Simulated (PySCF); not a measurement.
Mapped SMILES: `[CH3:1][c:2]1[cH:3][cH:4][c:5]([Br:6])[cH:7][cH:8]1`. Each H is labelled by its parent atom.

- GIAO B97-2/pcSseg-2 shieldings
- coordinates at the PBE0-D3(BJ)/def2-TZVP level
- code: PySCF 2.14
- one computed conformer, non-relativistic, no solvent model, one averaged value for each set of equivalent atoms

Chemical shifts δ = σref − σ; TMS for 13C (σ = 185.38 ppm), 1H (σ = 31.64 ppm); HBr for 79Br (σ = 2575.20 ppm), all at this level.

```json
{"atoms": "Br6", "nucleus": "79Br", "count": "1", "δ (ppm)": "531"}
{"atoms": "C5", "nucleus": "13C", "count": "1", "δ (ppm)": "143.0"}
{"atoms": "H(C3)/H(C8)", "nucleus": "1H", "count": "2", "δ (ppm)": "?"}
{"atoms": "H(C1)", "nucleus": "1H", "count": "3", "δ (ppm)": "2.40"}
{"atoms": "C2", "nucleus": "13C", "count": "1", "δ (ppm)": "?"}
{"atoms": "C1", "nucleus": "13C", "count": "1", "δ (ppm)": "23.7"}
{"atoms": "C3/C8", "nucleus": "13C", "count": "2", "δ (ppm)": "136.9"}
{"atoms": "H(C4)/H(C7)", "nucleus": "1H", "count": "2", "δ (ppm)": "?"}
{"atoms": "C4/C7", "nucleus": "13C", "count": "2", "δ (ppm)": "138.8"}
```

Q: Estimate the values marked ?.

A: 
- C2: 144.3 ppm, substituted aromatic carbon
- H(C4)/H(C7): 7.59 ppm, hydrogen on an aromatic CH; it sits in the deshielding region of the aromatic ring current
- H(C3)/H(C8): 7.35 ppm, hydrogen on an aromatic CH; ring-current deshielding

Spin–orbit coupling is missing: it shields a carbon bonded to bromine, so the measured shift of such a carbon is lower than the computed one. Shifts are as computed. Against solution values, carbons near 30 ppm lie about +3 ppm off and those near 130 ppm about +7 ppm; carbons on Br a further +14 ppm. Of 1309 compounds with measured shifts, 239 miss one by over three times the rms of a fit or turn the order of signals round; such compounds aren't used in these exercises.

Timing: the B97-2/pcSseg-2 NMR shielding run behind this (15 atoms in its input) needed 2.7 min of wall time on 2 threads of Intel Xeon at 2.5 GHz, with a peak memory of 2.8 GiB. The host was shared with other jobs, which can slow a run.
